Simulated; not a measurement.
Problem. Spin polarisation of the 4f6 shell in Eu3+. Start: [Xe] 4f(up 3, down 3); electrons of 4f are moved from spin down to spin up, other shells keep equal spins. All-electron calculation, scalar-relativistic Kohn-Sham, BLYP, spin-polarised, spherical densities, point nucleus. Program: a radial shooting solver on a logarithmic mesh with Libxc functionals. Estimate the energy gained and the exchange splitting at a moment of 6 Bohr magnetons.

Solution. At moment 6 the spin-polarisation energy is -6.739 eV and the 4f exchange splitting 4.462 eV, that is 0.744 eV per Bohr magneton; E = -I m^2/4 would give I = 0.749 eV.

Timing: two timed runs behind this took 0.26 s of wall time each, on one thread (processor not recorded).
